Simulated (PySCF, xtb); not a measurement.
In(F)3(HOMe) (CH4F3InO), SMILES CO.[F][In]([F])[F] (of its parts, which are bonded in the computed structure), neutral, multiplicity 1.

Harmonic wavenumbers (cm⁻¹) from xtb 6.7.1 with GFN2-xTB at its own minimum, in rising order: 33, 49, 77, 85, 97, 133, 154, 163, 231, 295, 355, 362, 567, 1021, 1041, 1125, 1259, 1401, 1443, 1456, 2972, 2978, 3024, 3424.

### Question
What does PySCF with PBE-D3(BJ)/def2-SVP give at its own minimum? (Estimate from the structure and the level; the computed values follow.)

### Answer
63, 80, 94, 116, 120, 141, 174, 211, 313, 540, 577, 612, 790, 1009, 1084, 1141, 1316, 1410, 1416, 1436, 2977, 3079, 3102, 3421. Paired by order, the mean absolute difference is 67 cm⁻¹ and the zero-point energies are 33.9 and 36.1 kcal/mol.
